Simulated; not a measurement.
Values are calculated unless marked as measured or tabulated.
All-electron atom: Pa XXXII in [Kr] 4d10 4f13 6s1 (not the ground configuration).

Code: a radial shooting solver on a logarithmic mesh with Libxc functionals. Model: scalar-relativistic Kohn-Sham, PBE, spin-polarised, spherical densities, finite nucleus; open shells are filled with parallel spins first (spin-orbit coupling, left out, can overturn this in heavy ions); Fermi nuclear charge, rms radius 5.6995 fm.

Energy parts (eV):
| part | energy |
|---|---|
| total | -727301.85 |
| kinetic | 852224.13 |
| electron-nucleus | -1780282.94 |
| Hartree | 212347.76 |
| exchange-correlation | -11590.81 |

Orbitals (lengths in bohr, moments of r in powers of bohr; <r^-3> diverges for s and p1/2; r(max) is where P^2 peaks; r(90%) holds 90 % of the orbital's charge):
1s up: occ. 1; eigenvalue (eV) -113853.2; r(90%) 0.0257; <1/r> 120.2; r(max) 0.008290
1s down: occ. 1; eigenvalue (eV) -113853.0; r(90%) 0.0257; <1/r> 120.2; r(max) 0.008290
2s up: occ. 1; eigenvalue (eV) -21970.76; r(90%) 0.0909; <1/r> 28.34; r(max) 0.04912
2s down: occ. 1; eigenvalue (eV) -21970.59; r(90%) 0.0909; <1/r> 28.34; r(max) 0.04912
2p up: occ. 3; eigenvalue (eV) -18491.91; r(90%) 0.0885; <1/r> 23.83; r(max) 0.04183; <r^-3> 45390
2p down: occ. 3; eigenvalue (eV) -18491.75; r(90%) 0.0885; <1/r> 23.83; r(max) 0.04183; <r^-3> 45390
3s up: occ. 1; eigenvalue (eV) -6212.380; r(90%) 0.220; <1/r> 10.48; r(max) 0.1388
3s down: occ. 1; eigenvalue (eV) -6211.046; r(90%) 0.220; <1/r> 10.48; r(max) 0.1388
3p up: occ. 3; eigenvalue (eV) -5242.159; r(90%) 0.230; <1/r> 9.203; r(max) 0.1412; <r^-3> 11000
3p down: occ. 3; eigenvalue (eV) -5240.758; r(90%) 0.230; <1/r> 9.204; r(max) 0.1412; <r^-3> 11010
3d up: occ. 5; eigenvalue (eV) -4386.521; r(90%) 0.216; <1/r> 8.552; r(max) 0.1153; <r^-3> 1237
3d down: occ. 5; eigenvalue (eV) -4385.412; r(90%) 0.216; <1/r> 8.553; r(max) 0.1153; <r^-3> 1238
4s up: occ. 1; eigenvalue (eV) -2225.050; r(90%) 0.459; <1/r> 4.624; r(max) 0.3077
4s down: occ. 1; eigenvalue (eV) -2223.038; r(90%) 0.459; <1/r> 4.623; r(max) 0.3077
4p up: occ. 3; eigenvalue (eV) -1902.288; r(90%) 0.495; <1/r> 4.103; r(max) 0.3274; <r^-3> 2982
4p down: occ. 3; eigenvalue (eV) -1900.370; r(90%) 0.495; <1/r> 4.102; r(max) 0.3274; <r^-3> 2980
4d up: occ. 5; eigenvalue (eV) -1574.045; r(90%) 0.520; <1/r> 3.739; r(max) 0.3289; <r^-3> 310.6
4d down: occ. 5; eigenvalue (eV) -1572.128; r(90%) 0.520; <1/r> 3.737; r(max) 0.3289; <r^-3> 310.4
4f up: occ. 7; eigenvalue (eV) -1228.526; r(90%) 0.522; <1/r> 3.435; r(max) 0.2828; <r^-3> 71.56
4f down: occ. 6; eigenvalue (eV) -1226.403; r(90%) 0.522; <1/r> 3.434; r(max) 0.2829; <r^-3> 71.52
6s up: occ. 1; eigenvalue (eV) -650.5227; r(90%) 1.38; <1/r> 1.415; r(max) 1.044
6s down: occ. 0; eigenvalue (eV) -643.2682; r(90%) 1.37; <1/r> 1.430; r(max) 1.039

The highest occupied level is 6s up at -650.52 eV. The electron density at the nucleus is 6.289e+06 e/bohr^3 (large components only).

The calculation behind this needed 0.17 s of wall time on one thread (processor not recorded).
